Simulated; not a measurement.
`CBNC` + `NC(O)(F)F` → `CNC(O)(F)F` + `CBN`  (substitution at a C–N bond)

Program: an electronic-structure code. Geometries: PBE0-D4/def2-TZVP. ΔE: electronic, gas phase. CBS: MP2 limit from def2 TZ/QZ plus the TZ coupled-cluster correction, frozen cores. DFT in def2-TZVPP. One conformer a species, not always the lowest.

| level | ΔE (eV) |
| --- | --- |
| BLYP | -0.01 |
| CCSD/def2-SVP | -0.03 |
| SCS-MP2/def2-TZVPP | -0.04 |
| CCSD/def2-TZVPP | -0.04 |

(1) What does CCSD(T)/CBS give? (An estimate is asked.)

Largest T1 diagnostic among the species: 0.011.

Results:

(1) The program gave: -0.05 eV. The listed levels differ from it by 0.04, 0.02, 0.01, 0.01 eV.

Leaving LDA and LC-ωPBE aside and taking each functional with its dispersion term where it has one, the values, not all of them listed here, spread over 0.03 eV, from ωB97X-V to revPBE-D4.

CCSD(T)/CBS has its own doubt, a few kJ/mol and more with outer-core shells, so smaller differences from it don't rank the levels.

Wall times of runs on species here (8 to 12 atoms): revPBE-D4/def2-TZVPP single point (4 runs), 1.6 to 2.9 s each; PBE0-D4/def2-TZVP vibrational analysis (4 runs), 65 s to 3.1 min each. They ran on 2 to 4 threads of Arm Neoverse V1 (where recorded). Some hosts were shared, and the program was a development build.
